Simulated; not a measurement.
The numbers below are computed, except where a source is named.
The nuclear charge of the radium ion Ra+ is varied continuously with 87 electrons held in [Rn] 7s1. Code: a radial shooting solver on a logarithmic mesh with Libxc functionals. Model: scalar-relativistic Kohn-Sham, LDA (Slater exchange, Perdew-Wang correlation), spin-polarised, spherical densities, point nucleus; open shells are filled with parallel spins first (spin-orbit coupling, left out, can overturn this in heavy ions). By the Hellmann-Feynman theorem dE/dZ = E(electron-nucleus)/Z, the electronic potential at the nucleus. The scalar-relativistic energy here is not variational (the density holds large components alone), so the two differ by a part that grows with Z.

| Z | E (hartree) | E(electron-nucleus)/Z (hartree) | HOMO | e(HOMO) (eV) | <r> HOMO (bohr) |
|---|---|---|---|---|---|
| 87 | -24246.0993 | -700.420 | 7s | -2.497 | 5.330 |
| 87.1 | -24317.0133 | -701.730 | 7s | -2.990 | 5.167 |
| 87.2 | -24388.0623 | -703.041 | 7s | -3.502 | 5.021 |
| 87.3 | -24459.2463 | -704.354 | 7s | -4.033 | 4.891 |
| 87.4 | -24530.5656 | -705.667 | 7s | -4.581 | 4.772 |
| 87.5 | -24602.0201 | -706.982 | 7s | -5.145 | 4.664 |
| 87.6 | -24673.6102 | -708.297 | 7s | -5.724 | 4.564 |
| 87.7 | -24745.3358 | -709.614 | 7s | -6.319 | 4.472 |
| 87.8 | -24817.1972 | -710.933 | 7s | -6.928 | 4.386 |
| 87.9 | -24889.1945 | -712.252 | 7s | -7.552 | 4.306 |
| 88 | -24961.3278 | -713.573 | 7s | -8.189 | 4.231 |
| 88.1 | -25033.5974 | -714.896 | 7s | -8.839 | 4.160 |
| 88.2 | -25106.0032 | -716.219 | 7s | -9.503 | 4.093 |
| 88.3 | -25178.5455 | -717.544 | 7s | -10.179 | 4.030 |
| 88.4 | -25251.2245 | -718.870 | 7s | -10.868 | 3.970 |
| 88.5 | -25324.0403 | -720.198 | 7s | -11.569 | 3.912 |
| 88.6 | -25396.9931 | -721.527 | 7s | -12.282 | 3.858 |
| 88.7 | -25470.0829 | -722.858 | 7s | -13.006 | 3.806 |
| 88.8 | -25543.3101 | -724.190 | 7s | -13.743 | 3.756 |
| 88.9 | -25616.6747 | -725.523 | 7s | -14.491 | 3.708 |
| 89 | -25690.1770 | -726.858 | 7s | -15.250 | 3.662 |

The central difference of E at Z = 88 is -722.014 hartree, to compare with the third column; the second derivative is -13.6 hartree.

Timing: 21 timed runs behind this needed 0.33 to 0.39 s of wall time each (median 0.36 s), on one thread (processor not recorded).
